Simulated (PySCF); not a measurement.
Gas-phase equilibrium of 1 mol SF₆, 1.3 mol O₂ at 2500 K and 0.0100 bar, among 22 species (S₂O, SO₂, SF₆, O₂, F₂, O, S₂, SF, SOF₂, S₆, F, FO, O₃, SO, S₈, SF₂, S, SF₃, F₂O, SF₄, SF₅, SO₃). Only gases are allowed; each row takes one source of thermochemistry for all species, and Cantera finds the minimum.

Energies from PySCF, thermal terms from the rigid-rotor harmonic-oscillator model, ideal gas at 1 bar. † marks an energy on the PBE0/def2-TZVP geometry and frequencies; other levels use their own. CCSD(T) freezes the core. Open shells (unrestricted) among the columns below: O₂ (multiplicity 3), O (multiplicity 3, electronic degeneracy 9), SF (multiplicity 2, electronic degeneracy 4), F (multiplicity 2, electronic degeneracy 6), SO (multiplicity 3), S (multiplicity 3, electronic degeneracy 9); the rest are closed-shell singlets. Spin-orbit splitting is ignored; it lowers the true energy and changes the entropy of O, SF, F, S. CCSD(T) isn't extrapolated to the basis-set limit. The harmonic model lacks anharmonicity and excited electronic states, which grow with temperature; levels with a mode under 35 cm⁻¹ are left out. Warning, large T1 diagnostic: SO₂ (CCSD(T)/def2-SVP†).

Molecules larger than those listed are left out. Table species left out: FO2, FS2F (FSSF), SO2F2, S2F2 (SSF2).

Mole fractions:

| thermochemistry | x F | x O | x SOF₂ | x O₂ | x S | x SO | x SO₂ | x SF | x F₂ | x SF₂ |
|---|---|---|---|---|---|---|---|---|---|---|
| CCSD(T)/def2-SVP† | 0.69 | 0.14 | 1.7e-8 | 0.063 | 0.079 | 0.034 | 0.00050 | 0.00043 | 2.3e-7 | 6.8e-7 |
| HF/def2-TZVP† | 0.63 | 0.27 | <1e-12 | 7.9e-8 | 0.10 | 7.6e-6 | 1.7e-11 | 9.3e-7 | <1e-12 | 2.9e-12 |
| M06-2X/def2-TZVP† | 0.78 | 0.033 | 9.7e-5 | 0.062 | 0.0053 | 0.065 | 0.057 | 0.0016 | 9.5e-7 | 8.1e-5 |
| PBE/def2-SVP | 0.76 | 0.0031 | 0.00027 | 0.11 | 0.0100 | 0.094 | 0.0069 | 0.011 | 8.5e-5 | 0.0010 |
| LDA/def2-TZVP† | 0.69 | 0.00024 | 0.14 | 0.13 | 1.8e-6 | 0.00070 | 0.016 | 0.00031 | 0.0054 | 0.0052 |
| ωB97X-V/def2-TZVP† | 0.78 | 0.023 | 0.00016 | 0.070 | 0.0050 | 0.069 | 0.053 | 0.0022 | 2.1e-6 | 0.00012 |
The most sensitive of these is SOF₂: it spans a factor of 10^11.2 over these rows; at this temperature one factor of ten is RT ln 10 = 48 kJ/mol.
